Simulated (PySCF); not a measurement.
# Correlation energy of N²⁺ (nitrogen, charge +2)

[He] 2s1 2p1 3s1, high-spin 4P determinant (an excited configuration). All numbers are calculated (PySCF 2.14, scalar relativity by spin-free X2C-1e, in dyall-acv3z). Frozen: nothing; 5 electrons correlated; the 5 highest virtual orbitals of each spin left out.

```
  level  correlation energy (mhartree)
   CCSD                         -63.87
    (T)                          -0.22
CCSD(T)                         -64.09
```

Diagnostics: T1 = 0.0046, D1 = 0.0140, largest double amplitude 0.057.

Is a single reference adequate?

Yes: T1 lies below 0.03 and no double amplitude reaches 0.07.
